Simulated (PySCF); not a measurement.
Heavy-atom effects in SMILES [F][Sb]([F])[F], F3Sb

Cartesian coordinates in Å; atom numbers follow the order of the lines, from 1:
```xyz
4

Sb    0.0221   -0.0250    0.7454
F     1.6556   -0.0020   -0.2593
F    -0.8124    1.3822   -0.2548
F    -0.7819   -1.4457   -0.2618
```

Level of theory for the GIAO shieldings: PBE0/pcJ-1 (dyall-v2z on Sb), isolated molecule, finite nuclei, PBE0-D3(BJ)/def2-SVP geometry (PySCF 2.14 with density-fitted X2C routines).

Equivalent atoms are averaged.

Isotropic shieldings, non-relativistic:
| atoms | σ (ppm) |
| --- | --- |
| Sb1 | 2408 |
| F2/F3/F4 | 232.3 |

Question: Give the shieldings of the two-component calculation and the changes.

Answer: 
| atoms | place against the nearest atom past Zn | scalar change | spin change | σ, full (ppm) |
| --- | --- | --- | --- | --- |
| Sb1 | itself | -78 | +562 | 2891 |
| F2/F3/F4 | bonded | -17.8 | +16.2 | 230.7 |

Scalar change: spin-free X2C less non-relativistic. Spin change: spin–orbit X2C less spin-free X2C; at a heavy nucleus it also holds the spin-dependent field terms, which shield all compounds of the element alike (a few ppm at F already).

Question: How much does spin–orbit coupling lower the total energy, and what happens to the HOMO–LUMO gap?

Answer: With screened-nuclear spin–orbit coupling the energy falls by 26.0 eV, nearly all of it in the cores of the heavy atoms; the gap goes from 8.08 to 7.91 eV.

Timing: 3 timed runs behind this (PBE0/pcJ-1 Sb:dyall-v2z NMR shielding; inputs of 4 atoms) took 20 to 80 s of wall time each, on one thread of Arm Neoverse V1. The hosts were shared, so the times are rough.
